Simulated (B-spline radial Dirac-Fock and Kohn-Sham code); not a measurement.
## Photoemission from Th²⁺ at Cr Kα (5414.7 eV), detector at θ = 90°, φ = 0°

System: the Th²⁺ ion, [Rn] 5f1 6d1. Calculated with a B-spline atomic structure program, using Dirac-Hartree-Slater photoionisation with a Latter tail; cross sections with all multipoles, angular parameters from the dipole term and its interference with E2. Thresholds are orbital energies of the model. For linearly polarised light dσ/dΩ = σ/(4π) [1 + β P₂(cos θ) + (δ + γ cos²θ) sin θ cos φ], with θ from the polarisation vector and φ the angle between the beam and the projection of the electron momentum on the plane normal to the polarisation. The dipole factor is 1 + βP₂ and the non-dipole term is the rest of the bracket. Open shells are filled statistically over j.

| subshell | threshold (eV) | σ (kb) | β | γ | δ | dipole factor | non-dipole term | dσ/dΩ (kb/sr) |
| --- | --- | --- | --- | --- | --- | --- | --- | --- |
| 3s | 5166.5 | 12.6 | 1.76 | 1.79 | 0.004 | 0.122 | +0.004 | 0.126 |
| 3p1/2 | 4840.6 | 19.0 | 1.11 | 0.67 | 0.135 | 0.444 | +0.135 | 0.876 |
| 3p3/2 | 4044.0 | 46.7 | 1.34 | 0.16 | 0.028 | 0.329 | +0.028 | 1.33 |
| 3d3/2 | 3510.3 | 61.6 | 1.10 | -0.14 | 0.057 | 0.450 | +0.057 | 2.48 |
| 3d5/2 | 3345.9 | 82.3 | 1.17 | -0.02 | 0.054 | 0.414 | +0.054 | 3.06 |
| 4s | 1319.0 | 4.47 | 1.82 | 0.31 | -0.004 | 0.089 | -0.004 | 0.0301 |
| 4p1/2 | 1170.8 | 5.83 | 1.68 | 0.01 | -0.009 | 0.159 | -0.009 | 0.0695 |
| 4p3/2 | 964.2 | 12.3 | 1.71 | -0.05 | 0.009 | 0.147 | +0.009 | 0.153 |
| 4d3/2 | 722.8 | 11.2 | 1.41 | 0.35 | 0.064 | 0.296 | +0.064 | 0.322 |
| 4d5/2 | 684.3 | 15.0 | 1.34 | 0.43 | 0.061 | 0.329 | +0.061 | 0.466 |
| 4f5/2 | 366.2 | 3.70 | 0.99 | 1.00 | 0.219 | 0.504 | +0.219 | 0.213 |
| 4f7/2 | 356.2 | 4.53 | 0.96 | 1.02 | 0.223 | 0.521 | +0.223 | 0.269 |
| 5s | 303.0 | 1.21 | 1.83 | 0.17 | -0.005 | 0.083 | -0.005 | 0.00756 |
| 5p1/2 | 245.8 | 1.43 | 1.72 | 0.00 | -0.010 | 0.141 | -0.010 | 0.0148 |
| 5p3/2 | 197.7 | 2.86 | 1.75 | -0.04 | 0.009 | 0.127 | +0.009 | 0.0311 |
| 5d3/2 | 112.7 | 2.04 | 1.44 | 0.42 | 0.061 | 0.280 | +0.061 | 0.0553 |
| 5d5/2 | 105.6 | 2.69 | 1.35 | 0.50 | 0.060 | 0.323 | +0.060 | 0.0820 |
| 5f5/2 | 19.20 | 0.0213 | 0.99 | 1.02 | 0.213 | 0.506 | +0.213 | 0.00122 |
| 5f7/2 | 18.46 | 0.0255 | 0.95 | 1.04 | 0.218 | 0.524 | +0.218 | 0.00151 |
| 6s | 60.79 | 0.250 | 1.84 | 0.14 | -0.005 | 0.082 | -0.005 | 0.00154 |
| 6p1/2 | 44.09 | 0.252 | 1.73 | 0.00 | -0.010 | 0.137 | -0.010 | 0.00255 |
| 6p3/2 | 35.90 | 0.474 | 1.75 | -0.03 | 0.010 | 0.124 | +0.010 | 0.00503 |
| 6d3/2 | 16.98 | 0.0186 | 1.45 | 0.43 | 0.061 | 0.277 | +0.061 | 0.000501 |
| 6d5/2 | 16.34 | 0.0238 | 1.36 | 0.51 | 0.059 | 0.322 | +0.059 | 0.000724 |
